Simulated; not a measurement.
Start from `C=C1[SiH2]S1` and change one element to get `C=C1[SiH2][Te]1`.

PBE0-D4/def2-TZVP geometries, multiplicity 1.

Elements past krypton have def2 core potentials.

| property | `C=C1[SiH2]S1` |
| --- | --- |
| zero-point energy (PBE0-D4/def2-TZVP) / kJ/mol | 131.0 |
| LUMO energy (B3LYP/def2-TZVPP) / eV | -0.90 |
| size of the dipole moment (B3LYP/def2-TZVPP) / D | 1.51 |
| HOMO energy (PBE0/def2-TZVPP) / eV | -6.62 |
| HOMO energy (B3LYP/def2-TZVPP) / eV | -6.39 |
| HOMO–LUMO gap (B3LYP/def2-TZVPP) / eV | 5.49 |

**Question.** Give the same properties after the change, and the shifts. (Best estimate.)

**Answer.** Computed: 
```json
{"property": "zero-point energy (PBE0-D4/def2-TZVP) / kJ/mol", "`C=C1[SiH2][Te]1`": "127.1", "shift": "-3.9"}
{"property": "LUMO energy (B3LYP/def2-TZVPP) / eV", "`C=C1[SiH2][Te]1`": "-1.42", "shift": "-0.52"}
{"property": "size of the dipole moment (B3LYP/def2-TZVPP) / D", "`C=C1[SiH2][Te]1`": "1.11", "shift": "-0.40"}
{"property": "HOMO energy (PBE0/def2-TZVPP) / eV", "`C=C1[SiH2][Te]1`": "-6.10", "shift": "0.52"}
{"property": "HOMO energy (B3LYP/def2-TZVPP) / eV", "`C=C1[SiH2][Te]1`": "-5.88", "shift": "0.51"}
{"property": "HOMO–LUMO gap (B3LYP/def2-TZVPP) / eV", "`C=C1[SiH2][Te]1`": "4.46", "shift": "-1.03"}
```

With PBE0 the HOMO rises by 0.52 eV and the LUMO falls by 0.54 eV, so the gap narrows by about 1.06 eV. PBE moves the HOMO by 0.40 eV and ωB97M-V by 0.61 eV. Dipoles are sizes alone; their direction can turn.

B3LYP here is the variant with VWN-RPA as its local correlation; programs differ in this.

Spin–orbit coupling is left out; it splits and shifts lone-pair levels of the heavy atoms by tenths of an eV.

Positive LUMOs are unbound, so they and the gaps depend on the basis.

Wall times of runs on species here (8 atoms): PBE0-D4/def2-TZVPP single point (2 runs), 3.4 to 3.8 s each; B97M-V/def2-TZVPP single point (2 runs), 8 to 11 s each; wB97M-V/def2-TZVPP single point (2 runs), 11 to 14 s each; PBE0-D4/def2-TZVP relaxation (2 runs), 25 to 27 s each; PBE0-D4/def2-TZVP vibrational analysis (2 runs), 2 to 2.2 min each. They ran on 2 threads of AMD EPYC 9B14 or Arm Neoverse V1. The hosts were shared, so the times are rough. The program was a development build.
